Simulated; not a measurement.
All-electron atom: the californium ion Cf69+ in [Ar] 3d10 4s1. All-electron calculation, non-relativistic Kohn-Sham, LDA (Slater exchange, Perdew-Wang correlation), spin-unpolarised, spherical densities, point nucleus; relativity is left out, which matters for an element this heavy. Program: a radial shooting solver on a logarithmic mesh with Libxc functionals.

Normalised radial functions P(r) = r R(r), r in bohr:

```
   r/bohr * 2s, o 2p, + 5s (the largest magnitude, 4.23, reaches the edge; | marks zero, & curves that meet)
 0.002048                             o+     *
 0.003006                             |o+      *
 0.004378                             | &         *
 0.006377                             |  &         *
 0.009362                             |  +  o      *
  0.01363                             | +       *o
  0.01986                             +*               o
  0.02892                 *        +  |                       o
  0.04246     *                   +   |                          o
  0.06185   *                       + |                      o
  0.09007            *                |   +         o
   0.1322                       *     |   o+
   0.1926                         +  *|o
   0.2805                       +     &
   0.4086                             &       +
   0.5998                             &        +
   0.8736                             & +
    1.272                             &
```

2s: eigenvalue -24552 eV, 1 radial node at r = 0.0207 bohr, <r> = 0.0642 bohr, 90 % of the charge inside 0.0982 bohr. 2p: eigenvalue -23970 eV, 0 radial nodes, <r> = 0.0541 bohr, 90 % of the charge inside 0.0871 bohr. 5s (empty): eigenvalue -2988.5 eV, 4 radial nodes at r = 0.0195, 0.0707, 0.167, 0.334 bohr, <r> = 0.474 bohr, 90 % of the charge inside 0.654 bohr.

The run behind this took 0.07 s (wall time) on one thread (processor not recorded).
